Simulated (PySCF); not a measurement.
Isomers of C5H12OSi, mass 116.066 u with the commonest isotopes. Method used: CAM-B3LYP/def2-SVPD in PySCF (dipole) on a GFN2-xTB geometry, gas phase. One conformer each, none proved a minimum here; rigid rotors.

Problem. Order these by out-of-plane moment Σ m c² = (Ia + Ib − Ic)/2, smallest first.
A. `[CH2:1]=[CH:2][CH2:3][CH2:4][CH2:5][SiH2:6][OH:7]` with C1–C2–C3–C4 123°, C2–C3–C4–C5 -62°, C3–C4–C5–Si6 -64°, C4–C5–Si6–O7 -167°, C5–Si6–O7–H 52°
B. `[CH3:1][CH2:2][C@H:3]1[CH2:4][Si@H:5]([OH:6])[CH2:7]1` with C1–C2–C3–C4 178°, C4–Si5–O6–H -45°
C. `[CH3:1][CH2:2][SiH2:3][C:4](=[O:5])[CH2:6][CH3:7]` with C1–C2–Si3–C4 -61°, C2–Si3–C4–O5 -23°, Si3–C4–C6–C7 176°
D. `[CH3:1][SiH:2]1[CH2:3][CH2:4][O:5][CH2:6][CH2:7]1` with C1–Si2–C3–C4 -161°, Si2–C3–C4–O5 56°, C3–C4–O5–C6 -73°, C4–O5–C6–C7 73°

Solution. D (23.11 u·Å²), B (26.32 u·Å²), C (34.03 u·Å²), A (35.21 u·Å²).

Problem. Order these by dipole moment, smallest first.
A. `[CH2:1]=[CH:2][CH2:3][CH2:4][CH2:5][SiH2:6][OH:7]` with C1–C2–C3–C4 123°, C2–C3–C4–C5 -62°, C3–C4–C5–Si6 -64°, C4–C5–Si6–O7 -167°, C5–Si6–O7–H 52°
B. `[CH3:1][CH2:2][SiH2:3][C:4](=[O:5])[CH2:6][CH3:7]` with C1–C2–Si3–C4 -61°, C2–Si3–C4–O5 -23°, Si3–C4–C6–C7 176°
C. `[CH3:1][SiH:2]1[CH2:3][CH2:4][O:5][CH2:6][CH2:7]1` with C1–Si2–C3–C4 -161°, Si2–C3–C4–O5 56°, C3–C4–O5–C6 -73°, C4–O5–C6–C7 73°
D. `[CH3:1][CH2:2][C@H:3]1[CH2:4][Si@H:5]([OH:6])[CH2:7]1` with C1–C2–C3–C4 178°, C4–Si5–O6–H -45°

Solution. C (1.32 D), D (1.49 D), A (1.96 D), B (2.12 D).

Problem. Order these by radius of gyration √(Σ m r²/M), largest first.
A. `[CH3:1][SiH:2]1[CH2:3][CH2:4][O:5][CH2:6][CH2:7]1` with C1–Si2–C3–C4 -161°, Si2–C3–C4–O5 56°, C3–C4–O5–C6 -73°, C4–O5–C6–C7 73°
B. `[CH2:1]=[CH:2][CH2:3][CH2:4][CH2:5][SiH2:6][OH:7]` with C1–C2–C3–C4 123°, C2–C3–C4–C5 -62°, C3–C4–C5–Si6 -64°, C4–C5–Si6–O7 -167°, C5–Si6–O7–H 52°
C. `[CH3:1][CH2:2][SiH2:3][C:4](=[O:5])[CH2:6][CH3:7]` with C1–C2–Si3–C4 -61°, C2–Si3–C4–O5 -23°, Si3–C4–C6–C7 176°
D. `[CH3:1][CH2:2][C@H:3]1[CH2:4][Si@H:5]([OH:6])[CH2:7]1` with C1–C2–C3–C4 178°, C4–Si5–O6–H -45°

Solution. B (2.217 Å), C (2.187 Å), D (2.130 Å), A (1.903 Å).

```tsv
SMILES	point group	Ia (u·Å²)	Ib (u·Å²)	Ic (u·Å²)	κ	μa (D)	μb (D)	μc (D)
CC[C@H]1C[Si@H](O)C1	C1	86.70	465.96	500.01	-0.97	1.00	0.06	1.11
C=CCCC[SiH2]O	C1	142.44	463.28	535.29	-0.89	0.32	1.77	0.80
C[SiH]1CCOCC1	Cs	139.04	304.29	397.10	-0.67	1.22	0.00	0.51
CC[SiH2]C(=O)CC	C1	124.70	464.64	521.28	-0.92	0.15	1.74	1.19
```

Time and hardware: 4 timed runs behind this (TDDFT CAM-B3LYP/def2-SVPD; inputs of 19 atoms) took 49 s to 2.1 min of wall time each, on one thread of various Arm Neoverse and Intel Xeon processors. The hosts were shared with other jobs, which can slow a run.
